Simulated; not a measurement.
All-electron atom: Rg in [Rn] 5f14 6d10 7s1 (a chosen configuration; the ground configuration is not known). All-electron calculation, scalar-relativistic Kohn-Sham, PBE, spin-polarised, spherical densities, point nucleus; open shells are filled with parallel spins first (spin-orbit coupling, left out, can overturn this in heavy ions). Program: a radial shooting solver on a logarithmic mesh with Libxc functionals.

Local quantities along the radius. ELF = 1/(1 + alpha^2) is the electron localisation function; alpha = (tau - tau_W)/tau_unif compares the Pauli kinetic energy density with that of the uniform gas (summed over spins); 4 pi r^2 rho is in e/bohr. tau is taken from the large components.

r (bohr)	ELF	alpha	4 pi r^2 rho
0.001349	0.999	0.02294	88.22
0.001843	0.999	0.03261	113.1
0.002518	0.998	0.04977	139.0
0.00344	0.993	0.08318	161.4
0.0047	0.976	0.1555	174.2
0.006421	0.903	0.3269	172.3
0.008772	0.655	0.7256	157.7
0.01198	0.367	1.312	145.6
0.01637	0.380	1.278	159.0
0.02237	0.635	0.7575	201.4
0.03056	0.756	0.5679	232.1
0.04174	0.579	0.8527	209.5
0.05703	0.347	1.371	183.3
0.07791	0.590	0.8344	218.1
0.1064	0.662	0.7138	218.1
0.1454	0.345	1.378	159.5
0.1986	0.596	0.8238	175.7
0.2714	0.649	0.7350	145.1
0.3708	0.291	1.562	75.61
0.5065	0.624	0.7767	74.20
0.692	0.546	0.9116	52.72
0.9453	0.445	1.117	28.54
1.291	0.552	0.9013	16.67
1.764	0.497	1.007	8.420
2.41	0.385	1.264	3.480
3.293	0.214	1.917	1.046
4.499	0.049	4.384	0.1921
6.146	0.003	17.16	0.01810
8.396	0.000	136.0	0.0006729

On this mesh the ELF has minima near r = 0.014, 0.057, 0.15, 0.37, 0.95 bohr, which separate the shells, and maxima near 0.031 (0.76), 0.091 (0.69), 0.23 (0.70), 0.59 (0.64), 1.3 (0.55).

Time and hardware: the calculation behind this took 0.45 s of wall time on one thread (processor not recorded).
